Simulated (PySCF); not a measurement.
Match the calculated data to a structure.

All candidates are C7H9Cl.

| technique | computed result |
| --- | --- |
| Rotational structure | rotational constants A, B, C: 1.931, 1.365, 1.202 GHz [GFN2-xTB] |
| Dipole | 1.83 D [CAM-B3LYP/def2-SVPD] |
| UV, strongest line | among the 8 lowest singlet transitions: S2 at 5.83 eV (213 nm, f = 0.490) [TDDFT CAM-B3LYP/def2-SVPD] |
| Polarisability | 99.1 au [CAM-B3LYP/def2-SVPD] |
| UV, first state | lowest singlet excitation: 5.50 eV (225 nm, f = 0.020) [TDDFT CAM-B3LYP/def2-SVPD] |
| Triplet | lowest triplet excitation (Tamm–Dancoff): 3.24 eV [TDA CAM-B3LYP/def2-SVPD] |

Gas-phase values; electronic properties from PySCF, density fitting. Levels stand in brackets. Geometry: GFN2-xTB, one conformer, isolated molecule.

Question: Which candidate is it?
A. `C[C@@H]1CC=CC=C1Cl`
B. `C=CC(=C)/C(C)=C\Cl`
C. `ClCC1=CC=CCC1`

Answer: B. It is `C=CC(=C)/C(C)=C\Cl`. Numbering: `[CH2:1]=[CH:2][C:3](=[CH2:4])/[C:5]([CH3:6])=[CH:7]\[Cl:8]`. Its formula, C7H9Cl, gives 3 degrees of unsaturation: 0 rings and 3 π bonds in the structure found. The optimised geometry has point group C1 and is an asymmetric top.

The others, at the same levels:
- `ClCC1=CC=CCC1` fails: its computed lowest singlet excitation is 4.68 eV (265 nm, f = 0.230) (against 5.50 eV), lowest triplet excitation (Tamm–Dancoff) is 2.82 eV (against 3.24 eV) and static isotropic polarisability is 95.7 au (against 99.1 au).
- `C[C@@H]1CC=CC=C1Cl` fails: its computed lowest singlet excitation is 4.67 eV (266 nm, f = 0.178) (against 5.50 eV), lowest triplet excitation (Tamm–Dancoff) is 2.80 eV (against 3.24 eV) and static isotropic polarisability is 93.2 au (against 99.1 au).

Each candidate is one conformer, not necessarily the lowest. Dipoles, sizes and rotational constants follow the conformer. The torsions of the flexible species, by atom-mapped SMILES:
- `[CH2:1]=[CH:2][C:3](=[CH2:4])/[C:5]([CH3:6])=[CH:7]\[Cl:8]`: C1–C2–C3–C4 -179°, C2–C3–C5–C6 94°
- `[Cl:1][CH2:2][C:3]1=[CH:4][CH:5]=[CH:6][CH2:7][CH2:8]1`: Cl1–C2–C3–C4 -108°

Timing: 3 timed runs behind this (TDDFT CAM-B3LYP/def2-SVPD; inputs of 17 atoms) took 53 to 91 s of wall time each, on one thread of Arm Neoverse N1 or Arm Neoverse V2 (where recorded). Some hosts were shared, so the times are rough.
